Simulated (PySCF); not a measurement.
The same groups moved round the core (thiophene mercapto+boryl). All species are isolated molecules in the gas phase. One relaxed conformer stands for each flexible species; it need not be the lowest. Strings in code marks are SMILES.

The brightest of the four lowest singlets (TDA) from two functionals at the same geometries (PBE0-D4/def2-SVP), both in PySCF: PBE-D3(BJ)/def2-TZVP and B3LYP-D3(BJ)/def2-TZVP. B3LYP has the VWN-RPA correlation part, as in Gaussian. Excitations are Tamm–Dancoff values on a coarser integration grid. Only four singlets were computed, so the brightest of them need not be the same state in both functionals, and a brighter one may lie above. The basis has no diffuse functions, so Rydberg states are missing or too high.

```json
[
 {"species": "`Bc1cc(S)cs1`", "B3LYP-D3(BJ)/def2-TZVP (eV)": "5.06"},
 {"species": "`c1cc(S)sc1B`", "B3LYP-D3(BJ)/def2-TZVP (eV)": "4.21"},
 {"species": "`c1csc(S)c1B`", "B3LYP-D3(BJ)/def2-TZVP (eV)": "5.49"},
 {"species": "`Bc1csc(S)c1`", "B3LYP-D3(BJ)/def2-TZVP (eV)": "5.19"},
 {"species": "`s1cc(c(B)c1)S`", "B3LYP-D3(BJ)/def2-TZVP (eV)": "4.91"},
 {"species": "`c1(S)ccsc1B`", "B3LYP-D3(BJ)/def2-TZVP (eV)": "4.85"}
]
```

Q: What does PBE-D3(BJ)/def2-TZVP give for each?

A: 
- `Bc1cc(S)cs1`: 4.83
- `c1cc(S)sc1B`: 3.93
- `c1csc(S)c1B`: 4.57
- `Bc1csc(S)c1`: 4.92
- `s1cc(c(B)c1)S`: 4.76
- `c1(S)ccsc1B`: 4.68
Over these rows, all six positional isomers, with no instability flagged (it was tested for open shells, ions and some series alone), PBE minus B3LYP-D3(BJ): mean -0.34 eV, from -0.92 eV to -0.15 eV. The -0.92 eV of `c1csc(S)c1B` stands far from the rest and may come from a change of the brightest state, not from a shift of one state; it also weighs on the mean.
